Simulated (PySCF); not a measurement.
Compound: [RuCp(CO)2(NCH)]+, C8H6NO2Ru (charge +1 and singlet state).
Structure used (PBE0-D3(BJ)/def2-SVP), in Å, numbered top down from 1:
```
atom  x, y, z in Å
Ru1    0.063    0.194   -0.438
C2     0.417   -1.004    1.416
C3    -0.934   -0.502    1.440
C4    -0.872    0.912    1.463
C5     0.507    1.306    1.407
C6     1.294    0.107    1.425
H7     0.712   -2.053    1.419
H8    -1.841   -1.104    1.460
H9    -1.726    1.588    1.491
H10    0.887    2.325    1.446
H11    2.383    0.060    1.419
C12    1.602    0.470   -1.511
O13    2.556    0.651   -2.099
C14   -0.921    1.444   -1.474
O15   -1.518    2.227   -2.040
N16   -0.546   -1.339   -1.607
C17   -0.896   -2.218   -2.260
H18   -1.224   -3.046   -2.878
```

NICS = −σ at a ghost point: NICS(0) at the centroid of the ring atoms, NICS(1) 1 Å to either side along the normal of their mean plane, zz for the tensor component along that normal. Level: GIAO PBE0/pcSseg-1 (def2-TZVP on Ru) (PySCF, non-relativistic apart from core potentials, gas phase) on the PBE0-D3(BJ)/def2-SVP geometry, one conformer. Atoms past krypton carry core potentials. Spin–orbit coupling is left out although an atom past zinc is present.

Ring bond lengths (Å), with Mayer bond orders in brackets: C2–C3 1.441 (1.09), C3–C4 1.415 (1.18), C4–C5 1.434 (1.10), C5–C6 1.434 (1.10), C6–C2 1.415 (1.18).

Question: Give the NICS values of each ring in ppm.

Answer: 
```json
{"ring": "C2–C3–C4–C5–C6", "type": "5-membered carbocycle", "NICS(0)": "-25.3", "NICS(1), two faces": "-57.6 / -11.6", "NICS(1)zz, two faces": "-4.6 / -26.9", "rms pucker (Å)": "0.01", "centre to ring atoms, mean (Å)": "1.21"}
```

Question: What can be read from them?

Answer: 
- C2–C3–C4–C5–C6: mean NICS(1)zz -15.8 ppm, shielded. C2, C3, C4, C5, C6 have four or more neighbours, and the NICS criterion for π rings isn't applied. The two faces differ by 22.3 ppm, so no symmetry operation interchanges them. NICS(0) lies 9 ppm above the mean NICS(1).

Question: What are the shieldings of the ring atoms and their hydrogens in the same run (means over atoms taken as equivalent)?

Answer: 
```csv
atoms,environment,σ isotropic (ppm)
C2 (×5),"carbon bonded to 2 C, Ru and H",90.4
H7 (×5),hydrogen on carbon,25.79
```

Question: How do the values depend on the level or the medium?

Answer: 
```json
{"level": "PBE0/pcSseg-1 (def2-TZVP on Ru), gas", "NICS(0), C2–C3–C4–C5–C6": "-25.3", "mean NICS(1)zz, C2–C3–C4–C5–C6": "-15.8"}
{"level": "wB97X-D/pcSseg-1 (def2-TZVP on Ru), gas", "NICS(0), C2–C3–C4–C5–C6": "-25.4", "mean NICS(1)zz, C2–C3–C4–C5–C6": "-14.0"}
```

The geometry is the same throughout.

Hardware: one thread of an Arm Neoverse V1, shared host with 32 logical CPUs at a one-minute load of 11. Cost: 90 s of wall time (with the writing of density and orbital grids), 1.4 GiB resident at most. This is the whole shielding run at PBE0/pcSseg-1 (def2-TZVP on Ru), SCF included.
